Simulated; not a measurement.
Species: Pu+. Configuration: [Rn] 5f6 7p1 (not the ground configuration). Method: Dirac Kohn-Sham, BLYP, spin-unpolarised, spherical densities, finite nucleus; open shells are shared between the two j in proportion to 2j + 1; Fermi nuclear charge, rms radius 5.8948 fm; computed with a radial shooting solver on a logarithmic mesh with Libxc functionals.

Spin-orbit splittings of the eigenvalues, e(l+1/2) - e(l-1/2), with zeta = 2 splitting/(2l+1) and mean radii in bohr:

shell  occ.  splitting (eV)  zeta (eV)  <r> j=l-1/2  <r> j=l+1/2
2p        6            4262       2841      0.04413      0.05463
3p        6           987.5      658.3       0.1336       0.1525
3d       10           198.0      79.21       0.1313       0.1369
4p        6           260.3      173.5       0.3070       0.3440
4d       10           47.55      19.02       0.3398       0.3508
4f       14           12.62      3.607       0.3379       0.3433
5p        6           63.27      42.18       0.6639       0.7436
5d       10           9.404      3.761       0.8283       0.8565
5f        6           1.024     0.2926        1.383        1.439
6p        6           9.910      6.607        1.592        1.847
7p        1          0.9920     0.6614        4.559        5.181

The run behind this took 0.21 s of wall time on one thread (processor not recorded).
